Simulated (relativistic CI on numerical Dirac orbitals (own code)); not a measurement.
# What each ingredient does to the levels of Bk²⁸⁺

Base calculation: Dirac-Coulomb-Breit CI, separate exchange-only KLI orbitals for each configuration, QED by a radiative potential, unscaled Slater integrals.

Configuration list (outside the closed core [Kr] 4d10 4f14): 5s2 5p6 5d, 5s2 5p6 5f, 5s2 5p5 5d2, 5s2 5p6 6s, 5s2 5p6 5g, 5s 5p6 5d2, 5s2 5p5 5d 5f, 5s2 5p6 6p, 5s2 5p5 5d 5g, 5s 5p6 5d 5f, 5s2 5p6 6d, 5s2 5p5 5d 6s, 5p6 5d3, 5p5 5d4, 5p5 5d3 5f. Double excitations out of closed p, d and f shells are left out; levels of such configurations are missing from the list, as are those of other unlisted configurations, and high levels can miss mixing partners. These lack a partner that the ground configuration has and come out too high: 5s2 5p5 5d 5g, 5s2 5p5 5d 6s.

The lowest level and the first level of each name with at least 55 % of one term (blank where a level has no safe partner in the second run):

| Level | Base (cm⁻¹) | Shift (cm⁻¹) |
| --- | --- | --- |
| 5s2 5p6 5d 2D_3/2 | 0 | 0 |
| 5s2 5p6 5d 2D_5/2 | 130701 | +213 |
| 5s2 5p5 5d2 4D°_1/2 | 920446 | -9785 |
| 5s2 5p5 5d2 4G°_9/2 | 1049976 | -6585 |
| 5s2 5p5 5d2 2H°_11/2 | 1072544 | -5759 |
| 5s2 5p5 5d2 2G°_9/2 | 1117080 | -8218 |
| 5s2 5p5 5d2 2F°_5/2 | 1157001 | -8261 |
| 5s2 5p5 5d2 4G°_11/2 | 1181542 | -5848 |
| 5s2 5p5 5d2 2P°_1/2 | 1217294 | -8733 |
| 5s2 5p6 5f 2F°_5/2 | 1388199 | -3347 |
| 5s2 5p6 5f 2F°_7/2 | 1398210 | -3860 |
| 5s2 5p6 6s 2S_1/2 | 1491474 |  |
| 5s2 5p6 6p 2P°_1/2 | 1774155 |  |
| 5s2 5p6 6p 2P°_3/2 | 2091991 |  |

At this charge energies of transitions that change n are usually good to better than 1 %, and those within a shell (Δn = 0) to a few per cent.

(1) One thing was changed in a second run, which moved the levels as shown. Which?
A. configuration mixing switched off
B. Breit term removed
C. only the first 3 configurations
D. QED terms removed

Answers

(1) C. Only the first 3 configurations. With fewer configurations the levels that remain lose their mixing partners.

LS names give the leading component of a level, which can be under half, so a name can repeat, a term be missing and a line seem to break the LS rules.

Cost: of two timed runs behind this, the shorter took 0.22 s of wall time and the longer 2 s, on one thread of Arm Neoverse V2. The hosts were shared, so the times are rough.
